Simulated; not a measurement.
A set of 12 reactions (isomerisation), with CCSD(T)/CBS values in kJ/mol:

```json
{"reaction": "`CN[SiH2]OC` → `NCOC[SiH3]`", "ΔE": "219.5"}
{"reaction": "`C[Si](N)(Cl)Cl` → `N[SiH](Cl)CCl`", "ΔE": "182.4"}
{"reaction": "`C=NCC` → `NC1CC1`", "ΔE": "19.4"}
{"reaction": "`BCCBO` → `BCB(C)O`", "ΔE": "-80.4"}
{"reaction": "`C/C=C(\\O)C=O` → `C=CC(=O)OC`", "ΔE": "-42.6"}
{"reaction": "`S=C[SiH2][SnH3]` → `[CH2]1[SiH2][S][SnH2]1`", "ΔE": "-247.7"}
{"reaction": "`C=C[SiH]O`• → `C=C[SiH2][O]`•", "ΔE": "118.5"}
{"reaction": "`C1CCNC1` → `CC1CCN1`", "ΔE": "71.4"}
{"reaction": "`NC(=O)C=O` → `N=C=C(O)O`", "ΔE": "206.1"}
{"reaction": "`F[Si]([SiH3])Cl`• → `F[SiH][SiH2]Cl`•", "ΔE": "19.6"}
{"reaction": "`CB(N)N` → `CNBN`", "ΔE": "76.9"}
{"reaction": "`ClC1(Cl)CO1` → `Cl[C@H]1O[C@@H]1Cl`", "ΔE": "-12.6"}
```

Calculated with an electronic-structure code (gas phase, PBE0-D4/def2-TZVP geometries, no zero-point term in ΔE). CBS: MP2 limit from def2 TZ/QZ plus the TZ coupled-cluster correction, frozen cores. Functionals use def2-TZVPP. B3LYP here is the variant with VWN-RPA as its local correlation; programs differ in this. Open shells (•) are unrestricted, without spin–orbit coupling. Elements past krypton have def2 core potentials. For Sn outer-core shells are correlated without core-valence functions, which leaves a few kJ/mol of doubt a bond. One conformer a species, not always the lowest.

Task: Give the mean, mean absolute and largest difference (level minus CCSD(T)/CBS, kJ/mol) for: r2SCAN-D4, B3LYP-D4, ωB97M-V, B2PLYP, r2SCAN, PBE0, B3LYP, SCS-MP2/def2-TZVPP, CCSD/def2-TZVPP, CCSD(T)/def2-TZVPP, HF/def2-QZVPP, MP2/def2-QZVPP, HF/CBS(def2), MP2/CBS(def2). (Best estimate.)

Result: Computed: 
```
             level  mean  mean absolute  largest
         r2SCAN-D4  -0.5            3.9     -8.1
          B3LYP-D4   1.2            5.5     25.2
           ωB97M-V  -1.8            3.5    -12.3
            B2PLYP   1.6            3.9     17.7
            r2SCAN  -0.5            4.0     -7.7
              PBE0  -2.8            4.7    -16.7
             B3LYP   0.8            6.8     31.0
SCS-MP2/def2-TZVPP   0.4            4.1     12.8
   CCSD/def2-TZVPP  -0.5            3.4    -12.2
CCSD(T)/def2-TZVPP   0.0            3.2     13.8
     HF/def2-QZVPP  -2.6           15.2    -65.2
    MP2/def2-QZVPP   1.3            6.4    -15.8
      HF/CBS(def2)  -2.6           15.2    -65.1
     MP2/CBS(def2)   1.2            7.5    -21.5
```

The largest T1 diagnostic in the set is 0.027, for `C=C[SiH]O`• (customary mark 0.045).

CCSD(T)/CBS is a level of theory with its own doubt, and the functionals carry their triple-zeta basis error, so these figures describe this set and don't rank the functionals.

Wall times of runs on species here (7 to 14 atoms): PBE0-D4/def2-TZVPP single point (24 runs), 1.4 to 9 s each on 2 to 4 threads, plus one NVIDIA H100 GPU for one of the runs; B97M-V/def2-TZVPP single point (17 runs), 4.6 to 26 s each on 2 to 4 threads; MP2/def2-QZVPP single point (24 runs), 3.7 to 63 s each on 2 to 4 threads, plus one NVIDIA H100 GPU for one of the runs; CCSD(T)/def2-TZVPP single point (24 runs), 3.6 s to 5.1 min each on 2 to 4 threads, plus one NVIDIA H100 GPU for 2 of the runs. They ran on various AMD EPYC and Arm Neoverse processors (where recorded). Some hosts and some GPUs were shared, and the program was a development build.
